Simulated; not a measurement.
# Ligand exchange: C3H6F2O + C2H4AlF → C3H7FO + C2H3AlF2

Species: C3H6F2O `CC(F)OCF`, singlet; C2H4AlF `C=[CH][AlH][F]`, singlet; C3H7FO `CCOCF`, singlet; C2H3AlF2 `C=[CH][Al]([F])[F]`, singlet. The partners trade F for H: C–F and Al–H bonds give way to C–H and Al–F.

Shapes, held fixed at every level: PBE0-D4/def2-TZVP. Flexible molecules stand in one conformer, not always the lowest. Programs: an electronic-structure code. The zero-point and thermal change to 298 K, harmonic and unscaled (PBE0-D4/def2-TZVP), is +9.8 kJ/mol.

```csv
level,kind,ΔH(298 K) (kJ/mol),less CCSD(T)/CBS estimate
HF/def2-TZVPP,Hartree–Fock,-207.4,+10.9
BHLYP-D4/def2-TZVPP,global hybrid,-212.3,+6.0
wB97M-V/def2-TZVPP,range-separated hybrid,-205.9,+12.4
MP2/def2-TZVPP,perturbation theory,-223.8,-5.5
CCSD/def2-SVP,coupled cluster or CI,-200.8,+17.5
CCSD(T)/def2-TZVPP,coupled cluster or CI,-213.2,+5.1
CCSD(T)/CBS estimate,coupled cluster or CI,-218.3,0.0
```

The highest level, CCSD(T)/CBS estimate, gives ΔH(298 K) = -218.3 kJ/mol; the levels span -223.8 to -200.8. The column of differences is taken from that level and isn't an error. No measured value is set beside it here. The CBS estimate extrapolates MP2 from def2-TZVPP and def2-QZVPP and adds CCSD(T) − MP2 in the triple-zeta set, cores frozen.

Cost: 20 of the runs behind this (inputs of 8 to 12 atoms) took 1.4 s to 3.1 min of wall time each (median 8.5 s), on 2 to 4 threads of Arm Neoverse V2 (where recorded). Some hosts were shared, and the program was a development build.
